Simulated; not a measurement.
Input: A basis named .json is the Basis Set Exchange file of that set.

Input:
```yaml
crystal:
  periodic: [false, false, false]
  atoms:
    - {symbol: C, position_ang: [-2.03777160, -0.16937816, 0.02863602]}
    - {symbol: C, position_ang: [-0.80155869, 0.24959402, -0.78959506]}
    - {symbol: C, position_ang: [0.41194753, -0.59836031, -0.56218718]}
    - {symbol: C, position_ang: [1.40738607, -0.23961307, 0.32359163]}
    - {symbol: O, position_ang: [1.50773531, 0.79975492, 1.04096261]}
    - {symbol: H, position_ang: [-2.32798233, -1.19876945, -0.20612753]}
    - {symbol: H, position_ang: [-2.90571636, 0.47960169, -0.16174131]}
    - {symbol: H, position_ang: [-1.80316366, -0.12924215, 1.09445665]}
    - {symbol: H, position_ang: [-0.54746423, 1.27900230, -0.51459585]}
    - {symbol: H, position_ang: [-1.08846548, 0.26583824, -1.85317233]}
    - {symbol: H, position_ang: [0.49335769, -1.55348122, -1.07510310]}
    - {symbol: H, position_ang: [2.23753221, -0.99444365, 0.38591000]}
basis:
  gaussian:
    orbitals: def2-QZVPP.json
hamiltonian:
  xc: {name: PBE0}
total_charge: -1
```

Q: Predict the final energy.

A: -231.69184 Eh (PBE0/def2-QZVPP). The basis has 495 functions.
